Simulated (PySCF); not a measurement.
# Telling isomers of C$_{3}$H$_{7}$NO$_{2}$Si apart by NMR

How the numbers were obtained: σ from GIAO-PBE0/pcSseg-1, structure optimised with GFN2-xTB, in PySCF (gas phase, equivalent nuclei averaged, no relativistic terms, single conformer).

Shifts are taken against calculated references (same method and geometry level): TMS for ¹H, ¹³C. Where no couplings were computed, multiplicities follow the n + 1 count of equivalent neighbours, and m marks all less simple cases (inequivalent or close neighbours, rings, F or P nearby). Shifts are as computed. Against solution values, carbons near 30 ppm lie about +3 ppm off and those near 130 ppm about +5 ppm. Of 1211 compounds with measured shifts, 218 miss one by over three times the rms of a fit or turn the order of signals round; such compounds aren't used in these exercises. OH and NH positions are gas-phase values without hydrogen bonding to other molecules.

(1) Tabulate the signals of `CC(=O)O/C=N/[SiH3]`, `C=NC(=C)O[SiH2]O` and their relative energies.

(2) What is the quickest way to tell CC(=O)O/C=N/[SiH3] from C=NC(=C)O[SiH2]O?

## Answers

(1) 
| SMILES | carbon types | δC | δH | E rel. (kcal/mol) |
| --- | --- | --- | --- | --- |
| CC(=O)O/C=N/[SiH3] | 1×C 1×CH 1×CH3 | 170.2, 151.2, 25.0 | 7.77 (s, 1H), 4.95 (s, 3H), 2.10 (s, 3H) | 11.2 |
| C=NC(=C)O[SiH2]O | 1×C 2×CH2 | 169.1, 153.9, 80.4 | 7.87 (d, 1H), 6.97 (d, 1H), 5.16 (s, 2H), 4.01 (m, 1H), 4.00 (m, 1H), 0.92 (br s, 1H) | 0.0 |

Energies are electronic energies at PBE0/pcSseg-1 on these geometries, without zero-point or thermal terms, each for the one conformer computed, which needn't be the lowest.

(2) Both give the same number of carbon signals, but DEPT or the intensities differ. The first has a C=N carbon (CH) at 151.2 ppm, the second a C=N carbon (CH2) at 153.9 ppm. Their most deshielded carbons lie at 170.2 and 169.1 ppm.

Cost: of two timed runs behind this (PBE0/pcSseg-1 NMR shielding; inputs of 14 atoms), the shorter took 21 s of wall time and the longer 29 s, on one thread of Arm Neoverse V1 or Arm Neoverse V2. The hosts were shared with other jobs.
